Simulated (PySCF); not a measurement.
Ni(CO)4, C4NiO4 (singlet state).
Bonds: Ni1–C2, Ni1–C4, Ni1–C6, Ni1–C8, C2–O3, C4–O5, C6–O7, C8–O9.

A GFN2-xTB structure was refined with PBE0-D3(BJ)/def2-SVP geometry optimisation, gas phase in PySCF. Its GFN2-xTB values:

```csv
coordinate,GFN2-xTB
Ni1–C2,1.817 Å
Ni1–C4,1.815 Å
C2–O3,1.132 Å
Ni1–C2–O3,179.5°
C2–Ni1–C4,109.6°
```

Q: How do these coordinates change at the PBE0-D3(BJ)/def2-SVP level?

A: 
```tsv
coordinate	PBE0-D3(BJ)/def2-SVP (Å or °)	change
Ni1–C4	1.809	-0.006
C2–O3	1.138	+0.006
Ni1–C2	1.811	-0.006
C2–Ni1–C4	109.2	-0.4
Ni1–C2–O3	179.5	0.0
```

The energy falls by 0.18 kcal/mol over 6 energy and gradient evaluations, the largest force component goes from 0.0149 to 1.4e-04 Eh/bohr, and the atoms move by 0.015 Å rms after alignment. Among the bonds, Ni1–C2, Ni1–C4, Ni1–C8, C2–O3, C4–O5, C6–O7 and C8–O9 change most and about equally (-0.006 to +0.006 Å). Bonds longer at the end by more than 0.005 Å: 4 of 8; shorter: 2.

The run used 143 basis functions and 48 SCF cycles in all. Cost: about 60 s of CPU time on one thread; the machine was shared, so the figure is rough.

Not checked by PBE0-D3(BJ)/def2-SVP frequencies.
